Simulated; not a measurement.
Reactions of ClH6NSi2Zn, SMILES `[SiH3][N]([SiH3])[Zn][Cl]`.

Calculated with an electronic-structure code (gas phase, PBE0-D4/def2-TZVP geometries, no zero-point term in ΔE). CCSD(T)/CBS adds triple-zeta CCSD(T) − MP2 to the extrapolated MP2 energy (def2 sets, frozen cores). This one scheme is used for every species, atoms too. For atomizations the MP2-based limit and the directly extrapolated one differ by several kJ/mol either way, and by 10 to 25 for some Ge, Se and Sn compounds, so smaller differences from it don't rank the levels. DFT in def2-TZVPP. B3LYP here is the variant with VWN-RPA as its local correlation; programs differ in this. Open shells (•) are unrestricted, without spin–orbit coupling. Spin–orbit coupling would lower the free atoms: a little for Cl, Si. Scalar relativity is left out up to krypton. One conformer a species, not always the lowest.

```tsv
reaction	ωB97M-V (kJ/mol)	B3LYP-D4 (kJ/mol)	CCSD(T)/CBS(def2) (kJ/mol)
`[SiH3][N]([SiH3])[Zn][Cl]` + CH₃SH → `C[S][Zn][Cl]` + `[SiH3]N[SiH3]`	-47	-48	-44
`[SiH3][N]([SiH3])[Zn][Cl]` + NH₃ → `[NH2][Zn][N]([SiH3])[SiH3]` + HCl	117	115	119
`[SiH3][N]([SiH3])[Zn][Cl]` + CH₃OH → `C[O][Zn][Cl]` + `[SiH3]N[SiH3]`	12	9	14
`[SiH3][N]([SiH3])[Zn][Cl]` + `[SiH3]N[SiH3]` → `[SiH3][N]([SiH3])[Zn][N]([SiH3])[SiH3]` + HCl	93	90	89
`[SiH3][N]([SiH3])[Zn][Cl]` → Cl• + 6 H• + N• + 2 Si• + Zn (atom)	3224	3188	3227
`[SiH3][N]([SiH3])[Zn][Cl]` + H–F → `[F][Zn][N]([SiH3])[SiH3]` + HCl	63	60	67
`[SiH3][N]([SiH3])[Zn][Cl]` + H₂ → `[SiH3][N]([SiH3])[ZnH]` + HCl	100	100	111
`[SiH3][N]([SiH3])[Zn][Cl]` + `FBOC(F)(F)F` → `[F][Zn][N]([SiH3])[SiH3]` + `FC(F)(F)OBCl`	125	124	123
`[SiH3][N]([SiH3])[Zn][Cl]` + H₂S → `[SH][Zn][Cl]` + `[SiH3]N[SiH3]`	-60	-58	-55
`[SiH3][N]([SiH3])[Zn][Cl]` + H₂O → `[OH][Zn][N]([SiH3])[SiH3]` + HCl	96	93	98
```

Largest T1 diagnostic: 0.017, for Zn (atom).

Wall-clock times of runs on species here (2 to 13 atoms): CCSD(T)/def2-TZVPP single point (11 runs), 0.1 s to 2 min each on 2 to 4 threads, plus one NVIDIA H100 GPU for 2 of the runs; PBE0-D4/def2-TZVP vibrational analysis (18 runs), 0.15 s to 5.3 min each on 2 to 4 threads. They ran on various AMD EPYC, Arm Neoverse and Intel Xeon processors (where recorded). Some hosts and some GPUs were shared, and the program was a development build.
